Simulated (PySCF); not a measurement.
Isomers of C3H9AsSi. Computed with PBE0-D3(BJ)/def2-SVP geometry optimisation, gas phase in PySCF 2.14.0. One conformer each; no zero-point energy, no entropy. No frequencies were run at this level. Point groups hold within 0.08 Å.

**Question.** Order them by energy at this level, lowest first, and give relative energies in kcal/mol.
A. `[CH2:1]=[CH:2][CH2:3][SiH2:4][AsH2:5]` with C1–C2–C3–Si4 104°, C2–C3–Si4–As5 52°, C3–Si4–As5–H -82° and -175°
B. `[CH2:1]=[CH:2][CH2:3][AsH:4][SiH3:5]` with C1–C2–C3–As4 -106°, C2–C3–As4–Si5 -47°
C. `[AsH2:1][SiH2:2][CH:3]1[CH2:4][CH2:5]1` with H–As1–Si2–C3 85° and 178°, As1–Si2–C3–C4 -30°

**Answer.** A (0.0), C (1.0), B (7.0).

As drawn, the lowest has an Si–C bond, which the highest lacks. Neighbours under 2.5 kcal/mol apart (C=CC[SiH2][AsH2] and [AsH2][SiH2]C1CC1) can change places with a better method, another conformer or zero-point energy.

```csv
SMILES,E (Eh),E rel (kcal/mol),dipole (D),point group,"A, B, C (MHz)"
C=CC[SiH2][AsH2],-2644.10022,0.0,0.63,C1,"4201, 1127, 961.8"
[AsH2][SiH2]C1CC1,-2644.09855,1.0,1.01,–,"4277, 1353, 1144"
C=CC[AsH][SiH3],-2644.08904,7.0,0.72,C1,"3175, 1581, 1166"
```

**Question.** How do the relative energies change in single points at PBE0/pcSseg-1 (no added dispersion term) on the same geometries?

**Answer.** 
```
           SMILES  PBE0-D3(BJ)/def2-SVP (kcal/mol)  PBE0/pcSseg-1 (kcal/mol)  shift
 C=CC[SiH2][AsH2]                              0.0                       0.0    0.0
[AsH2][SiH2]C1CC1                              1.0                       2.5   +1.5
  C=CC[AsH][SiH3]                              7.0                       7.1   +0.1
```

Each column counts from its own lowest isomer. The order is unchanged; the largest shift is 1.5 kcal/mol.

**Question.** As an exercise, what shares would exp(−E/RT) give at 298.15 K from these electronic energies alone (no entropy, no degeneracies)?

**Answer.** RT = 0.592 kcal/mol: C=CC[SiH2][AsH2] 85.3 %, [AsH2][SiH2]C1CC1 14.7 %, C=CC[AsH][SiH3] under 0.1 %.

Wall time of the runs with 14 atoms in the input: PBE0/pcSseg-1 NMR shielding (3 runs), 13 to 32 s each; PBE0-D3(BJ)/def2-SVP geometry optimisation (3 runs), 43 s to 2.7 min each. They ran on one thread of various AMD EPYC and Arm Neoverse processors (where recorded). The times give a sense of scale, and aren't a controlled comparison. Some hosts were shared with other jobs, which can slow a run.
